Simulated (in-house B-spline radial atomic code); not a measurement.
Settings and results of a run for neutral meitnerium (an excited or competing configuration). Level of theory: Dirac-Hartree-Fock, average of configuration, Fermi nucleus of rms radius 6.01962 fm; calculated with a B-spline radial code for spherical atoms.

Command:
```bash
python run_scf.py task.json out
```
Settings (nuclear radius in fm, mass in u):
```
Z                109
configuration    [Xe] 4f14 5d10 5f14 6s2 6p5 6d7 6g1 7s2
hamiltonian      dirac
method           hf
spin_polarised   False
nucleus          fermi
rms_radius       6.01962
atomic_mass      277.15353
speed_of_light   137.035999084
```

Output (hartree, bohr):
```
 radial grid: 93 intervals, B-splines of order 8, outer radius 245.7 bohr

 iter        energy (Eh)    residual
    1      -43916.843851    3.63e+00
    2      -43922.532281    3.44e-01
    3      -43923.333534    1.08e-01
    4      -43923.361029    4.38e-02
    5      -43923.364878    8.28e-03
    6      -43923.365202    9.49e-04
    7      -43923.365211    7.72e-05
    8      -43923.365211    2.08e-05
    9      -43923.365211    6.56e-06
   10      -43923.365211    2.78e-06
   11      -43923.365211    1.22e-07

 total energy                    -43923.36521
 kinetic                           60790.9138
 electron-nucleus                -119853.7525
 electron-electron                 15139.4734

 first-order corrections (not in the total)
   Gaunt                            79.6299
   retardation                      -8.1294
   frequency dependence             -2.2566
   self-energy                      74.9573
   Uehling                         -25.3424
   Wichmann-Kroll                    1.5757
   recoil                            0.0435

 orbital      occ     eigenvalue          <r>       <r^2>       <1/r>     <1/r^2>     <1/r^3>       r_max    small
 1s1/2      2.000     -6571.5196    0.0103422 0.000155094     173.578     96914.4           -    0.005679  1.92e-01
 2s1/2      2.000     -1326.0701    0.0424391  0.00221298     46.0087     18505.7           -      0.0365  4.70e-02
 2p1/2      2.000     -1287.4888    0.0332528  0.00144678     46.3719     6599.85           -      0.0243  4.75e-02
 2p3/2      4.000      -945.6277    0.0460695  0.00259391     27.8143      1071.4     66534.3     0.03573  3.66e-02
 3s1/2      2.000      -356.5630     0.112012   0.0145482     16.2359     4504.49           -      0.1046  1.65e-02
 3p1/2      2.000      -338.3854     0.103942   0.0127842     16.2257     1701.11           -     0.09555  1.65e-02
 3p3/2      4.000      -255.6565     0.126709   0.0187326     11.3053     282.515     17883.3      0.1177  1.33e-02
 3d3/2      4.000      -227.7995      0.10831   0.0137888     11.1842     159.307     3218.61     0.08929  1.32e-02
 3d5/2      6.000      -213.2572     0.114604   0.0153105     10.4062     133.265     2199.03     0.09482  1.25e-02
 4s1/2      2.000      -102.4037     0.240683   0.0656105     6.90769     1294.28           -      0.2319  6.34e-03
 4p1/2      2.000       -93.6437     0.236636   0.0639777     6.81853     487.539           -      0.2265  6.26e-03
 4p3/2      4.000       -70.1178      0.27771   0.0877277     5.18031      84.065      5202.7      0.2667  5.09e-03
 4d3/2      4.000       -56.5384     0.269704   0.0838311     5.00378     46.1873      912.81       0.253  4.84e-03
 4d5/2      6.000       -52.6077     0.280992   0.0907634     4.72651      38.809     602.703      0.2637  4.58e-03
 5s1/2      2.000       -26.7803     0.482488    0.260443     3.14306      370.77           -      0.4655  2.29e-03
 5p1/2      2.000       -22.8846     0.492843    0.273001     3.03275     134.948           -      0.4714  2.18e-03
 5p3/2      4.000       -16.3792      0.57441     0.37038     2.41439     23.5912     1398.93      0.5474  1.73e-03
 4f5/2      6.000       -34.7759     0.260904   0.0786001       4.498     24.2502     161.415      0.2168  4.21e-03
 4f7/2      8.000       -33.6472     0.266173   0.0816513     4.39496     23.0184      147.12      0.2214  4.10e-03
 5d3/2      4.000       -10.6441     0.612417     0.42517     2.20741     11.9844     219.184       0.569  1.49e-03
 5d5/2      6.000        -9.6854       0.6382     0.46139     2.09432     10.0358     141.445      0.5917  1.39e-03
 5f5/2      6.000        -2.8926     0.761744    0.677033     1.70356     4.85009     26.7436      0.6482  9.66e-04
 5f7/2      8.000        -2.7042     0.780017    0.710359      1.6594     4.55547     23.8552      0.6615  9.26e-04
 6s1/2      2.000        -5.1437      1.00774     1.13424     1.38134     88.0856           -      0.9395  6.55e-04
 6p1/2      1.667        -3.7623       1.0853     1.32266     1.26984     29.1938           -      0.9936  5.68e-04
 6p3/2      3.333        -2.4300      1.32014      1.9597    0.992708     4.62073     254.544       1.186  3.84e-04
 6d3/2      2.800        -0.7964      1.75539     3.55489    0.736878     1.57431     24.1397       1.449  2.14e-04
 6d5/2      4.200        -0.7061      1.87878     4.07811    0.683211     1.24374     14.2257       1.537  1.84e-04
 6g7/2      0.444        -0.0139       43.999     2177.91   0.0277791  0.00102897 5.14621e-05       46.75  3.70e-07
 6g9/2      0.556        -0.0139       43.999     2177.92   0.0277791  0.00102897  5.1463e-05       46.75  3.70e-07
 7s1/2      2.000        -0.6843      2.54924     7.31547    0.504813     11.9759           -       2.224  1.03e-04
```

Run time, properties included: 20 s on 1 thread of x86-64 server CPU (shared host).

For the Dirac Hamiltonian the kinetic term is c α·p + (β - 1)c².
